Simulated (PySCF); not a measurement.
Isomers of CH5O2Si2 (doublet state), one GFN2-xTB conformer each. Single-point energies are computed at B3LYP/pcH-1 (PySCF, gas phase, no added dispersion term), electronic only. GFN2-xTB treats the open shell by occupation alone, and not every SCF solution was tested for stability.

```json
{"SMILES": "O=C[SiH2]O[SiH2]", "GFN2-xTB relative energy (kcal/mol)": "12.5"}
{"SMILES": "O=[C][SiH2]O[SiH3]", "GFN2-xTB relative energy (kcal/mol)": "0.0"}
```

Conformers: `[O:1]=[CH:2][SiH2:3][O:4][SiH2:5]` (doublet state) with O1–C2–Si3–O4 177°, C2–Si3–O4–Si5 -167°, Si3–O4–Si5–H 119° and -10°; `[O:1]=[C:2][SiH2:3][O:4][SiH3:5]` (doublet state) with O1–C2–Si3–O4 -134°, C2–Si3–O4–Si5 -74°.

Problem. What does B3LYP/pcH-1 give for the same structures?

Solution. 
```
            SMILES  B3LYP/pcH-1 E (Eh)  B3LYP/pcH-1 (kcal/mol)  GFN2-xTB (kcal/mol)  point group
O=[C][SiH2]O[SiH3]          -770.59452                     0.0                  0.0           C1
  O=C[SiH2]O[SiH2]          -770.57541                    12.0                 12.5            –
```

Both levels put the same isomer lowest.

Time and hardware: of two timed runs behind this (inputs of 10 atoms), the shorter needed 28 s of wall time and the longer 38 s, on one thread of Arm Neoverse V1 or Arm Neoverse V2. The hosts were shared with other jobs.
